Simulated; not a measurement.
Consider the silylene formation by 1,1-elimination: `C[SiH2]C(=O)O` → `O=CO` + `C[SiH]`.

Calculated with an electronic-structure code (gas phase, PBE0-D4/def2-TZVP geometries, no zero-point term in ΔE). CCSD(T)/CBS adds triple-zeta CCSD(T) − MP2 to the extrapolated MP2 energy (def2 sets, frozen cores). This one scheme is used for every species. DFT in def2-TZVPP. B3LYP here is the variant with VWN-RPA as its local correlation; programs differ in this. HSE06 is defined as in plane-wave codes. One conformer a species, not always the lowest.

```json
{"level": "HSE06-D4", "ΔE (kcal/mol)": "55.9"}
{"level": "CAM-B3LYP-D4", "ΔE (kcal/mol)": "55.0"}
{"level": "B3LYP", "ΔE (kcal/mol)": "50.0"}
{"level": "r2SCAN0", "ΔE (kcal/mol)": "57.7"}
{"level": "CAM-B3LYP", "ΔE (kcal/mol)": "53.3"}
{"level": "HF/def2-TZVPP", "ΔE (kcal/mol)": "49.0"}
{"level": "HF/def2-QZVPP", "ΔE (kcal/mol)": "49.1"}
{"level": "CCSD/CBS(def2)", "ΔE (kcal/mol)": "53.0"}
```

(1) What does CCSD(T)/CBS give? (Estimate.)

Largest T1 diagnostic among the species: 0.016.

## Answers

(1) The program gave: +54.1 kcal/mol. The listed levels differ from it by 1.8, 0.9, -4.1, 3.6, -0.8, -5.1, -5.0, -1.1 kcal/mol.

At CCSD(T), def2-SVP lies −4.5 kcal/mol from the extrapolated value and def2-TZVPP −1.7 kcal/mol. The D4 term adds +3.0 kcal/mol with B3LYP and +1.7 kcal/mol with PBE0; it sums over pairs of atoms, weighted by their polarisabilities, and B3LYP, whose exchange is more repulsive, gets the larger term.

CCSD(T)/CBS has its own doubt, a few kJ/mol and more with outer-core shells, so smaller differences from it don't rank the levels.

Wall-clock times of runs on species here (5 to 11 atoms): HSE06-D4/def2-TZVPP single point, 1.1 s on 2 threads; CAM-B3LYP-D4/def2-TZVPP single point (3 runs), 1 to 3.2 s each on 2 to 4 threads; CCSD(T)/def2-TZVPP single point (3 runs), 4.3 s to 2.5 min each on 2 to 4 threads; CCSD(T)/def2-QZVPP single point (2 runs), 3.9 to 8 min each on 2 threads. They ran on AMD EPYC or Arm Neoverse V1 (where recorded). Some hosts were shared with other jobs. The program was a development build.
